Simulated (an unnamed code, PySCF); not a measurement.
Gas-phase reaction R1 + R2 → P1, each structure at its B3LYP-D3(BJ)/def2-SVP stationary point, reached from a drawn start (curvature not checked).
R1: H9NSi3 (SMILES [SiH3]N([SiH3])[SiH3]), charge 0, multiplicity 1.
P1, H12N2Si3 (SMILES N.[SiH3]N([SiH3])[SiH3]) (charge 0, multiplicity 1):
```xyz
17

Si     0.05096     0.64060     0.20423
N     -0.17011    -1.04698    -0.35129
Si    -1.75092    -1.60500    -0.84671
Si     1.20543    -2.12473    -0.39564
H     -0.34061     1.52394    -0.92705
H     -0.83205     0.82548     1.38713
H      1.50258     0.69034     0.52697
H     -2.70362    -0.46491    -0.69408
H     -1.77543    -2.05416    -2.27205
H     -2.23918    -2.74483    -0.01234
H      1.81668    -2.31628     0.95470
H      0.73861    -3.45267    -0.89623
H      2.28264    -1.62835    -1.30504
N      0.50858     3.16908     1.06572
H     -0.34588     3.72866     1.05075
H      0.86118     3.19863     2.02399
H      1.19124     3.66128     0.48682
```
R2, NH3 (SMILES N) (charge 0, multiplicity 1):
```xyz
4

N      0.000     0.000     0.306
H      0.000     0.937    -0.102
H      0.812    -0.469    -0.102
H     -0.812    -0.469    -0.102
```

P less R. No zero-point or thermal terms. One arrangement of each flexible species, with no search for the lowest. No counterpoise correction.

Cores are frozen in the correlated methods.

Run with the unnamed code (Gaussian orbitals); PySCF for the D3/D4 terms. All values are computed, each at the level named.

```
level                    reaction energy (kcal/mol)
-----------------------  --------------------------
HF/aug-cc-pV(D+d)Z                            -1.64
PBE/def2-TZVPPD                               -4.05
PBE-D4/def2-TZVPPD                            -5.37
BLYP-D3(BJ)/def2-TZVPPD                       -4.26
r2SCAN-D4/def2-TZVPPD                         -5.31
B3LYP/def2-TZVPPD                             -2.34
B3LYP-D4/def2-TZVPPD                            [?]
CCSD/aug-cc-pV(D+d)Z                            [?]
CCSD(T)/aug-cc-pV(D+d)Z                         [?]
```

Fill in the missing entries.


- B3LYP-D4/def2-TZVPPD, reaction energy (kcal/mol): -4.39
- CCSD/aug-cc-pV(D+d)Z, reaction energy (kcal/mol): -4.76
- CCSD(T)/aug-cc-pV(D+d)Z, reaction energy (kcal/mol): -5.26

The unnamed code is a first-principles code.
